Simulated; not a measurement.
Reactions of `C=N[SiH2]Cl`.

Gas-phase electronic energies from the program, PBE0-D4/def2-TZVP geometries. CCSD(T)/CBS is the MP2 limit (def2-TZVPP, def2-QZVPP) plus CCSD(T) − MP2 in def2-TZVPP, frozen cores. This one scheme is used for every species. Functionals use def2-TZVPP. One conformer a species, not always the lowest.

| reaction | PBE-D4 (kJ/mol) |
| --- | --- |
| `C=N[SiH2]Cl` + `[NH2][AlH2]` → `[AlH2][NH][SiH2]Cl` + `C=N` | -14 |
| `C=N[SiH2]Cl` + PH₃ → `P[SiH2]Cl` + `C=N` | 22 |
| `C=N[SiH2]Cl` + `BN[SiH2][SiH3]` → `BN([SiH2][SiH3])[SiH2]Cl` + `C=N` | 1 |
| `C=N[SiH2]Cl` + `C=CN[SiH2]Cl` → `C=CN([SiH2]Cl)[SiH2]Cl` + `C=N` | 0 |
| `C=N[SiH2]Cl` + `B1CN1` → `C=N[SiH2]N1BC1` + HCl | 35 |
| `C=N[SiH2]Cl` + CH₃NH₂ → `CN[SiH2]Cl` + `C=N` | -14 |

Problem. Give the CCSD(T)/CBS values in the same order. (An estimate is asked.)

Solution. The program gave: -21, 30, -7, -9, 27, -17 kJ/mol.

Largest T1 diagnostic: 0.014, for `C=N[SiH2]N1BC1`.

Wall times of runs on species here: PBE0-D4/def2-TZVP vibrational analysis (13 runs), 1.5 s to 2.5 min each. They ran on 2 to 4 threads of various Arm Neoverse and Intel Xeon processors (where recorded), plus one NVIDIA H100 GPU for one of the runs. Some shared hosts and GPUs; development build.
